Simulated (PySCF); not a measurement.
One of the candidates below gave these computed data.

All candidates are C7H12O.

| technique | computed result |
| --- | --- |
| UV, strongest line | among the 6 lowest singlet transitions: S4 at 7.08 eV (175 nm, f = 0.217) [TDDFT PBE0/def2-SVPD] |
| 13C NMR | chemical shifts (computed TMS as zero) by class: 157.4 (1 C), 114.4 (1 C), 75.0 (1 C), 43.3 (2 C), 37.8 (2 C) ppm [GIAO PBE0/pcSseg-1] |
| Rotational structure | rotational constants A, B, C: 4.000, 1.491, 1.212 GHz [GFN2-xTB] |
| Triplet | lowest triplet excitation (Tamm–Dancoff): 4.41 eV [TDA PBE0/def2-SVPD] |
| Polarisability | 86.0 au [PBE0/def2-SVPD] |
| NMR, other nuclei | isotropic shieldings of nuclei other than C and H, by class: 263 (1 O) ppm [GIAO PBE0/pcSseg-1] |
| UV, first state | lowest singlet excitation: 6.79 eV (183 nm, f = 0.005) [TDDFT PBE0/def2-SVPD] |

Gas-phase values; electronic properties from PySCF, density fitting. Levels stand in brackets. Geometry: GFN2-xTB, one conformer, isolated molecule. NMR classes are plain means over equivalent atoms (diastereotopic ones count apart unless rotation or inversion swaps them), as if these changed places fast.

Task: Which candidate is it?
A. `C=C1CCC(O)CC1`
B. `CO[C@H]1C=CCCC1`
C. `C=CC1(OC)CCC1`

Result: A. It is `C=C1CCC(O)CC1`. Numbering: `[CH2:1]=[C:2]1[CH2:3][CH2:4][CH:5]([OH:6])[CH2:7][CH2:8]1`. Its formula, C7H12O, gives 2 degrees of unsaturation: 1 ring and 1 π bond in the structure found. 7 carbons fall into 5 classes; from least to most shielded: fully substituted alkene carbon [C2] (157.4 ppm), terminal =CH2 carbon [C1] (114.4 ppm), carbinol carbon (C–OH) [C5] (75.0 ppm), ring CH2 carbon [C4/C7] (43.3 ppm, 2 C), allylic carbon [C3/C8] (37.8 ppm, 2 C). The other shieldings belong to: 263 ppm, alcohol oxygen [O6]. The optimised geometry has point group Cs and is an asymmetric top.

The others, at the same levels:
- `C=CC1(OC)CCC1` fails: it has 6 carbon classes against 5; its computed 13C shifts are 150.1 (1 C), 121.1 (1 C), 80.0 (1 C), 50.8 (1 C), 36.3 (2 C), 11.7 (1 C) ppm, lowest singlet excitation is 5.99 eV (207 nm, f = 0.005) (against 6.79 eV) and strongest line among the 6 lowest singlet transitions is S2 at 6.72 eV (184 nm, f = 0.193) (against S4 at 7.08 eV).
- `CO[C@H]1C=CCCC1` fails: it has 7 carbon classes against 5; its computed 13C shifts are 140.4 (1 C), 135.2 (1 C), 81.4 (1 C), 58.4 (1 C), 30.4 (1 C), 29.5 (1 C), 24.4 (1 C) ppm, rotational constant A is 4.357 GHz (against 4.000 GHz) and smallest rotational constant is 1.136 GHz (against 1.212 GHz).

Each candidate is one conformer, not necessarily the lowest. The conformers computed, where there is a choice (atom-mapped SMILES and torsion angles):
- `[CH2:1]=[CH:2][C:3]1([O:4][CH3:5])[CH2:6][CH2:7][CH2:8]1`: C1–C2–C3–O4 27°, C2–C3–O4–C5 68°

The conformers of `C=C1CCC(O)CC1` and `CO[C@H]1C=CCCC1` aren't listed.

Wall time of the runs with 20 atoms in the input: PBE0/pcSseg-1 NMR shielding (3 runs), 26 to 39 s each; TDDFT PBE0/def2-SVPD (2 runs), 47 to 60 s each. They ran on one thread of Arm Neoverse V1 or Arm Neoverse V2 (where recorded). This isn't a like-for-like benchmark. Some hosts were shared with other jobs.
